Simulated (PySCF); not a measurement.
Ground-state electric properties of a mixed set of molecules.

All values: CAM-B3LYP/def2-SVPD (PySCF) at GFN2-xTB geometries, gas phase, one conformer each. Core orbitals are frozen in the response; Δα² is half the sum of the squared differences of the principal polarisabilities.

Problem. Rank by HOMO–LUMO gap, lowest first.
A. `C=C1CCC[Si@H]1[SiH3]`
B. `CCCC=C=S`
C. `C#CC#CN=C=S`
D. `C[C@@H]1CCC1=S`

Solution. B (6.58 eV), D (6.74 eV), C (7.11 eV), A (9.25 eV).

Problem. Rank by polarisability anisotropy Δα, highest first.
A. isothiocyanate diacetylene, `C#CC#CN=C=S`
B. `[CH2:1]=[C:2]1[CH2:3][CH2:4][CH2:5][Si@H:6]1[SiH3:7]` with C1–C2–C3–C4 -153°, C2–C3–C4–C5 -46°, C3–C4–C5–Si6 42°, C4–C5–Si6–Si7 -141°
C. `[CH3:1][CH2:2][CH2:3][CH:4]=[C:5]=[S:6]` with C1–C2–C3–C4 -65°, C2–C3–C4–C5 113°

Solution. A (29.97 Å³), C (8.16 Å³), B (4.57 Å³).

All values together:

| SMILES | formula | μ (D) | HOMO (eV) | LUMO (eV) | α (Å³) | Δα (Å³) | electrons | α per electron (Å³) |
| --- | --- | --- | --- | --- | --- | --- | --- | --- |
| C=C1CCC[Si@H]1[SiH3] | C5H12Si2 | 0.80 | -8.58 | 0.67 | 16.79 | 4.57 | 70 | 0.240 |
| CCCC=C=S | C5H8S | 1.91 | -7.51 | -0.92 | 12.55 | 8.16 | 54 | 0.232 |
| C[C@@H]1CCC1=S | C5H8S | 2.97 | -7.64 | -0.91 | 11.71 | 4.59 | 54 | 0.217 |
| C#CC#CN=C=S | C5HNS | 0.87 | -8.18 | -1.06 | 17.44 | 29.97 | 54 | 0.323 |

Conformers: `[CH2:1]=[C:2]1[CH2:3][CH2:4][CH2:5][Si@H:6]1[SiH3:7]` with C1–C2–C3–C4 -153°, C2–C3–C4–C5 -46°, C3–C4–C5–Si6 42°, C4–C5–Si6–Si7 -141°; `[CH3:1][CH2:2][CH2:3][CH:4]=[C:5]=[S:6]` with C1–C2–C3–C4 -65°, C2–C3–C4–C5 113°.

Timing: 4 timed runs behind this (TDDFT CAM-B3LYP/def2-SVPD; inputs of 8 to 19 atoms) took 12 to 74 s of wall time each, on one thread of Arm Neoverse N1 or Arm Neoverse V2 (where recorded). Some hosts were shared with other jobs.
